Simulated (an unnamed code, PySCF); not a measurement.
PySCF was given this input:
```python
from pyscf import gto, scf, dft

mol = gto.Mole()
mol.atom = '''
    C     2.732073   -1.136446    0.066900
    C     1.359318   -0.581378    0.033486
    C     0.173417   -1.175887    0.020398
    C    -1.134751   -0.943986   -0.011342
    C    -2.288679   -1.872843   -0.022011
    C    -1.275901    0.468535   -0.033582
    C    -0.192703    1.336333   -0.024354
    C    -0.417330    2.815445   -0.039401
    C     1.090514    0.816223    0.009105
    H     2.898855   -1.762723   -0.809112
    H     2.858465   -1.758187    0.952711
    H     3.473527   -0.343654    0.081472
    H    -3.227249   -1.328080   -0.050454
    H    -2.230027   -2.526011   -0.892157
    H    -2.267827   -2.499116    0.869392
    H    -2.292562    0.834599   -0.057528
    H    -0.836234    3.133798    0.914139
    H    -1.125903    3.085714   -0.818601
    H     0.510033    3.354146   -0.204302
    H     1.963173    1.453533    0.019245
'''
mol.basis = 'sto-3g'
mol.charge = 1
mol.spin = 0
mol.verbose = 4
mol.build()

mf = dft.RKS(mol)
mf.xc = 'b3lyp'
mf.grids.atom_grid = (99, 590)
mf.grids.prune = None
mf.kernel()
```

**Question.** Give the equivalent unnamed-code input.

**Answer.** This is not unique; one that fits is 
Unnamed-code input:
```yaml
crystal:
  periodic: [false, false, false]
  atoms:
    - {symbol: C, position_ang: [2.73207347, -1.13644600, 0.06690017]}
    - {symbol: C, position_ang: [1.35931833, -0.58137755, 0.03348589]}
    - {symbol: C, position_ang: [0.17341678, -1.17588690, 0.02039803]}
    - {symbol: C, position_ang: [-1.13475097, -0.94398573, -0.01134151]}
    - {symbol: C, position_ang: [-2.28867901, -1.87284303, -0.02201106]}
    - {symbol: C, position_ang: [-1.27590113, 0.46853450, -0.03358244]}
    - {symbol: C, position_ang: [-0.19270348, 1.33633332, -0.02435437]}
    - {symbol: C, position_ang: [-0.41732952, 2.81544485, -0.03940094]}
    - {symbol: C, position_ang: [1.09051377, 0.81622313, 0.00910543]}
    - {symbol: H, position_ang: [2.89885474, -1.76272288, -0.80911214]}
    - {symbol: H, position_ang: [2.85846467, -1.75818708, 0.95271055]}
    - {symbol: H, position_ang: [3.47352687, -0.34365375, 0.08147219]}
    - {symbol: H, position_ang: [-3.22724893, -1.32807960, -0.05045356]}
    - {symbol: H, position_ang: [-2.23002680, -2.52601092, -0.89215705]}
    - {symbol: H, position_ang: [-2.26782739, -2.49911551, 0.86939195]}
    - {symbol: H, position_ang: [-2.29256184, 0.83459859, -0.05752750]}
    - {symbol: H, position_ang: [-0.83623378, 3.13379833, 0.91413886]}
    - {symbol: H, position_ang: [-1.12590330, 3.08571408, -0.81860138]}
    - {symbol: H, position_ang: [0.51003340, 3.35414579, -0.20430198]}
    - {symbol: H, position_ang: [1.96317292, 1.45353325, 0.01924504]}
basis:
  gaussian:
    orbitals: STO-3G
hamiltonian:
  xc: b3lyp
total_charge: 1
accuracy: high
```

Both were run: PySCF gave -345.022321 Eh and the unnamed code -345.022322 Eh, 0.001 mEh apart.
